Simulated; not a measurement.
Tuning the range parameter of LC-ωPBE so that −HOMO meets the ionisation energy; basis def2-SVP. System: W(NEt)Me4 (C6H17NW). Total charge 0; singlet. Geometry: PBE0-D4/def2-SVP. The ionised state is a doublet.

Geometry of the singlet:

```xyz
25

W    -0.128    0.166    0.735
N    -0.822    0.358   -0.837
C    -1.292    0.473   -2.172
C    -0.330   -0.164   -3.164
H    -2.285   -0.006   -2.249
H    -1.439    1.540   -2.419
H    -0.716   -0.064   -4.190
H     0.656    0.321   -3.114
H    -0.196   -1.233   -2.943
C     0.733   -1.850    0.632
H     1.416   -2.011   -0.211
H    -0.063   -2.611    0.590
H     1.306   -2.019    1.562
C    -1.446   -0.892    2.042
H    -2.038   -1.700    1.590
H    -2.160   -0.093    2.342
H    -0.958   -1.281    2.952
C     0.159    2.010    1.786
H     0.845    1.924    2.646
H    -0.853    2.253    2.175
H     0.480    2.863    1.170
C     1.996    0.453    0.308
H     2.393   -0.173   -0.502
H     2.574    0.228    1.221
H     2.169    1.510    0.050
```

In the def2 sets W takes a core potential; there is no spin–orbit coupling.

```
ω (1/bohr)  HOMO (eV)  LUMO (eV)  vertical IE (eV)  HOMO + IE (eV)
       0.1      -6.78      -1.52              7.81            1.03
      0.15      -7.39      -1.01              7.94            0.55
       0.3      -8.68      -0.10              8.44           -0.24
```

(1) Estimate the row for 0.2 bohr⁻¹.

(2) Where does the tuning condition hold?

## Answers

(1) 
| ω (1/bohr) | HOMO (eV) | LUMO (eV) | vertical IE (eV) | HOMO + IE (eV) |
| --- | --- | --- | --- | --- |
| 0.2 | -7.90 | -0.62 | 8.10 | 0.21 |

(2) Near ω = 0.25 bohr⁻¹, by linear interpolation.

Cost: 8 timed runs behind this (inputs of 25 atoms) took 1.9 to 4.3 s of wall time each (median 3.3 s), on one NVIDIA H100 GPU, with 2 threads of AMD EPYC 7R13. Launch command: `dft run in.yaml --threads 2 --pin off --events-out ev --progress --plain --max-ram 22528MiB --backend cuda --devices 0, --max-vram 18GiB`. The hosts and some GPUs were shared, and the program was a development build.
